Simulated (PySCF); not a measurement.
Two species compared at the same levels of theory.

First species: C7H13ClO.
SMILES with atom numbers: `[CH3:1][CH:2]([CH3:3])[CH2:4][C@H:5]([CH3:6])[C:7](=[O:8])[Cl:9]` (hydrogens: H10, H11, H12 on C1; H13 on C2; H14, H15, H16 on C3; H17, H18 on C4; H19 on C5; H20, H21, H22 on C6)

Second species: C7H13ClO.
Geometry (GFN2-xTB, Å), atoms numbered from 1 in this order:
```xyz
22
C7H13ClO angstrom
C     -1.5921    0.9413    0.7395
C     -1.1800   -0.1034   -0.2964
C     -1.6436   -1.4900    0.1479
C      0.3302   -0.0884   -0.6093
C      0.7165    1.1113   -1.4732
C      1.1877   -0.1098    0.6626
C      2.5943   -0.5100    0.3868
O      3.0743   -0.9614   -0.5949
Cl     3.6273   -0.2568    1.8216
H     -2.6770    1.0021    0.7886
H     -1.2142    1.9259    0.4781
H     -1.2271    0.6778    1.7291
H     -1.6949    0.1309   -1.2348
H     -2.7196   -1.4912    0.3052
H     -1.4081   -2.2351   -0.6082
H     -1.1694   -1.7866    1.0808
H      0.5575   -0.9948   -1.1801
H      1.7704    1.0615   -1.7340
H      0.5364    2.0475   -0.9501
H      0.1389    1.1161   -2.3941
H      0.7942   -0.8328    1.3816
H      1.1879    0.8654    1.1516
```

Levels: PBE0/pcSseg-1 for dipole moment, HOMO energy, LUMO energy and HOMO–LUMO gap; GFN2-xTB for rotational constant A and rotational constant C. Geometries: GFN2-xTB. All species are isolated and taken at one optimised geometry, non-relativistic unless stated. Electronic properties by PySCF.

Dipoles, sizes and rotational constants follow the conformer. The torsions of the flexible species, by atom-mapped SMILES:
- `[CH3:1][CH:2]([CH3:3])[CH2:4][C@H:5]([CH3:6])[C:7](=[O:8])[Cl:9]`: C1–C2–C4–C5 -173°, C2–C4–C5–C6 178°, C4–C5–C7–O8 -123°
- `[CH3:1][CH:2]([CH3:3])[C@@H:4]([CH3:5])[CH2:6][C:7](=[O:8])[Cl:9]`: C1–C2–C4–C5 -74°, C2–C4–C6–C7 163°, C4–C6–C7–O8 -11°

Values for the first species:

* Dipole moment: 3.01 D
* HOMO energy: -8.32 eV
* LUMO energy: -0.92 eV
* HOMO–LUMO gap: 7.40 eV
* Rotational constant A: 1.772 GHz
* Rotational constant C: 0.827 GHz

Estimate the same properties for the second species, and the change in each.

```
             property      first     second  second less first
        dipole moment     3.01 D     3.19 D            +0.18 D
          HOMO energy   -8.32 eV   -8.52 eV           -0.20 eV
          LUMO energy   -0.92 eV   -0.96 eV           -0.04 eV
        HOMO–LUMO gap    7.40 eV    7.56 eV           +0.16 eV
rotational constant A  1.772 GHz  2.232 GHz         +0.460 GHz
rotational constant C  0.827 GHz  0.632 GHz         -0.195 GHz
```

On the first: The dipole equals about 10.0 × 10⁻³⁰ C·m (1 D = 3.33564 × 10⁻³⁰ C·m).

On the second: The dipole equals about 10.7 × 10⁻³⁰ C·m (1 D = 3.33564 × 10⁻³⁰ C·m).

Timing: of two timed runs behind this (PBE0/pcSseg-1 NMR shielding; inputs of 22 atoms), the shorter took 46 s of wall time and the longer 2.6 min, on one thread of Arm Neoverse V1 (where recorded). Some hosts were shared with other jobs.
